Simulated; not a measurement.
Task: The berkelium ion Bk18+, configuration [Xe] 4f14 5d10 6s1. All-electron calculation, Dirac Kohn-Sham, relativistic LDA (MacDonald-Vosko exchange, VWN5 correlation), spin-unpolarised, spherical densities, finite nucleus; Fermi nuclear charge, rms radius 5.82 fm (estimated from 0.836 A^(1/3) + 0.57 fm). Program: a radial shooting solver on a logarithmic mesh with Libxc functionals. Some entries of the table are withheld. Estimate them.

orbital  occ.  eigenvalue (hartree)  <r> (bohr)
1s1/2       2             -4814.271     0.01267
2s1/2       2             -929.5345     0.05230
2p1/2       2             -899.8133     0.04200
2p3/2       4             -719.2813     0.05287
3s1/2       2                   (1)      0.1364
3p1/2       2             -235.1578      0.1276
3p3/2       4             -192.9106      0.1470
3d3/2       4             -170.9937      0.1263
3d5/2       6             -162.6332      0.1319
4s1/2       2             -75.24408      0.2944
4p1/2       2             -68.85279      0.2915
4p3/2       4             -57.47981      0.3290
4d3/2       4             -47.30229      0.3230
4d5/2       6             -45.23219      0.3339
4f5/2       6             -31.78243         (2)
4f7/2       8             -31.21299         (3)
5s1/2       2                   (4)      0.5939
5p1/2       2                   (5)      0.6103
5p3/2       4                   (6)      0.6803
5d3/2       4             -17.37856      0.7273
5d5/2       6             -16.87911      0.7477
6s1/2       1             -13.04998       1.100

Result: 
(1) 3s1/2 eigenvalue (hartree): -248.9841
(2) 4f5/2 <r> (bohr): 0.3171
(3) 4f7/2 <r> (bohr): 0.3223
(4) 5s1/2 eigenvalue (hartree): -27.06880
(5) 5p1/2 eigenvalue (hartree): -24.42494
(6) 5p3/2 eigenvalue (hartree): -21.37593

Time and hardware: the run behind this took 0.15 s of wall time on one thread (processor not recorded).
